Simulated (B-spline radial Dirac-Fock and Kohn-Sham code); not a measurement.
**Core and valence levels of No²¹⁺**

System: the No²¹⁺ ion, 1s2 2s2 2p6 3s2 3p6 3d10 4s2 4p6 4d10 4f14 5s2 5p6 5d10 5f1 6s2; nuclear rms radius 5.8989 fm (A = 259).

Model: relaxed Dirac-Fock hole states (ΔSCF) with Breit and QED corrections and a finite nucleus. Program: a radial B-spline solver. Correlation energy is missing from these numbers. Energies are counted from the vacuum level.

All terms are in eV, carry their sign (relaxation lowers the binding energy) and add up to the binding energy; ⟨r⟩ is the mean radius of the orbital in the initial state.

| subshell | −ε (Koopmans) | relaxation | Breit | QED | binding energy | ⟨r⟩ (bohr) |
| --- | --- | --- | --- | --- | --- | --- |
| 1s | 150891.7 | -105.58 | -693.59 | -372.06 | 149720.4 | 0.012 |
| 2s | 29970.7 | -58.88 | -91.43 | -66.07 | 29754.3 | 0.048 |
| 2p1/2 | 29004.7 | -65.68 | -151.73 | -8.95 | 28778.3 | 0.038 |
| 2p3/2 | 22513.7 | -57.03 | -73.56 | -9.39 | 22373.8 | 0.050 |
| 3s | 8274.5 | -29.83 | -19.06 | -15.40 | 8210.2 | 0.125 |
| 3p1/2 | 7830.4 | -31.75 | -31.81 | -2.54 | 7764.3 | 0.117 |
| 3p3/2 | 6281.2 | -27.14 | -14.49 | -2.63 | 6236.9 | 0.138 |
| 3d3/2 | 5599.5 | -31.20 | -13.51 | 1.00 | 5555.8 | 0.118 |
| 3d5/2 | 5308.8 | -29.77 | -9.03 | 0.31 | 5270.3 | 0.124 |
| 4s | 2639.4 | -10.74 | -4.80 | -4.25 | 2619.6 | 0.269 |
| 4p1/2 | 2430.9 | -11.06 | -8.06 | -0.59 | 2411.2 | 0.266 |
| 4p3/2 | 1999.7 | -8.90 | -3.19 | -0.65 | 1987.0 | 0.304 |
| 4d3/2 | 1674.3 | -9.39 | -2.61 | 0.32 | 1662.6 | 0.297 |
| 4d5/2 | 1598.1 | -8.80 | -1.48 | 0.15 | 1588.0 | 0.308 |
| 4f5/2 | 1169.3 | -10.02 | -0.42 | 0.33 | 1159.2 | 0.290 |
| 4f7/2 | 1148.1 | -9.70 | 0.10 | 0.25 | 1138.8 | 0.295 |
| 5s | 990.9 | -2.31 | -1.33 | -1.19 | 986.1 | 0.539 |
| 5p1/2 | 898.8 | -2.26 | -2.14 | -0.13 | 894.3 | 0.552 |
| 5p3/2 | 778.5 | -1.66 | -0.79 | -0.15 | 775.9 | 0.619 |
| 5d3/2 | 637.3 | -1.53 | -0.55 | 0.11 | 635.3 | 0.653 |
| 5d5/2 | 617.9 | -1.37 | -0.27 | 0.06 | 616.3 | 0.673 |
| 5f | 458.5 | -0.97 | 0.07 | 0.08 | 457.6 | 0.754 |
| 6s | 470.8 | -0.37 | -0.46 | -0.41 | 469.6 | 0.984 |

For the deepest level, K (1s), the Breit terms make up -0.463 % of the binding energy, QED -0.249 % and orbital relaxation -0.071 %.

Spin-orbit splittings: 2p 6404.6 eV, 3p 1527.3 eV, 3d 285.5 eV, 4p 424.2 eV, 4d 74.64 eV, 4f 20.45 eV, 5p 118.4 eV, 5d 19.02 eV.

Going to the tabulated ground configuration of the next ion removes an electron from O6,7 (5f), computed at 457.6 eV. NIST lists 475 ± 24 eV as the ionisation energy of this species (theoretical), +17.37 eV from the computed value, within the stated uncertainty.
